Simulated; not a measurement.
C₆H₁₈Ga₂S₂⁺, that is (Me2Ga-mu-SMe)2 with one electron fewer, relaxed as a doublet with UKS PBE-D4/def2-SVP, starting from the PBE-D4/def2-SVP geometry of the neutral singlet. Force threshold 0.03 eV/Å.

The relaxation made no stability test and no search for a lower SCF solution.

Start:

```csv
atom,x (Å),y (Å),z (Å)
Ga1,-0.729,-0.949,-1.140
C2,-1.463,-0.023,-2.733
C3,-0.749,-2.890,-0.731
S4,1.550,-0.146,-0.856
C5,2.432,-1.615,-0.196
Ga6,0.717,0.947,1.151
C7,0.767,2.897,0.792
C8,1.425,-0.033,2.723
S9,-1.571,0.183,0.841
C10,-2.411,1.661,0.148
H11,-1.109,-0.529,-3.655
H12,-2.572,-0.044,-2.735
H13,-1.134,1.035,-2.781
H14,-0.433,-3.093,0.311
H15,-1.777,-3.287,-0.857
H16,-0.079,-3.452,-1.414
H17,3.402,-1.285,0.222
H18,1.848,-2.126,0.591
H19,2.617,-2.319,-1.030
H20,0.115,3.454,1.496
H21,1.803,3.273,0.915
H22,0.443,3.132,-0.242
H23,2.534,-0.016,2.745
H24,1.057,0.442,3.655
H25,1.093,-1.091,2.729
H26,-2.576,2.388,0.966
H27,-1.812,2.137,-0.650
H28,-3.389,1.349,-0.264
```

```json
{"step": "1", "energy (eV)": "-132879.5671", "largest force component (eV/Å)": "0.816", "SCF passes": "29"}
{"step": "2", "energy (eV)": "-132879.8825", "largest force component (eV/Å)": "0.256", "SCF passes": "27"}
{"step": "3", "energy (eV)": "-132879.9303", "largest force component (eV/Å)": "0.289", "SCF passes": "24"}
{"step": "4", "energy (eV)": "-132879.9433", "largest force component (eV/Å)": "0.177", "SCF passes": "23"}
{"step": "5", "energy (eV)": "-132879.9450", "largest force component (eV/Å)": "0.122", "SCF passes": "23"}
{"step": "6", "energy (eV)": "-132879.9483", "largest force component (eV/Å)": "0.037", "SCF passes": "22"}
{"step": "7", "energy (eV)": "-132879.9493", "largest force component (eV/Å)": "0.020", "SCF passes": "23"}
```

Force components are those of the run's own axes.

End:

```xyz
28

Ga   -0.848   -1.107   -1.330
C    -1.544   -0.077   -2.858
C    -0.802   -3.011   -0.824
S     1.378   -0.235   -0.676
C     2.411   -1.639   -0.165
Ga    0.837    1.103    1.339
C     0.818    3.019    0.881
C     1.514    0.027    2.845
S    -1.391    0.264    0.660
C    -2.396    1.679    0.123
H    -1.200   -0.563   -3.793
H    -2.652   -0.087   -2.846
H    -1.184    0.969   -2.843
H    -0.484   -3.146    0.227
H    -1.821   -3.429   -0.949
H    -0.113   -3.562   -1.494
H     3.374   -1.250    0.216
H     1.909   -2.223    0.632
H     2.582   -2.290   -1.044
H     0.140    3.563    1.569
H     1.843    3.419    1.011
H     0.496    3.186   -0.164
H     2.622    0.027    2.841
H     1.168    0.493    3.789
H     1.144   -1.014    2.801
H    -2.557    2.347    0.990
H    -1.881    2.239   -0.682
H    -3.364    1.300   -0.255
```

By distances, no bond broke or formed. The bond that changes most is Ga1–S4, from 2.43 to 2.48 Å (atoms count from 1).

No frequencies were taken in this run, so the end may be a saddle point.

Run time 66 s (4 threads of Arm Neoverse V1 on a shared host), peak host memory 0.67 GiB.
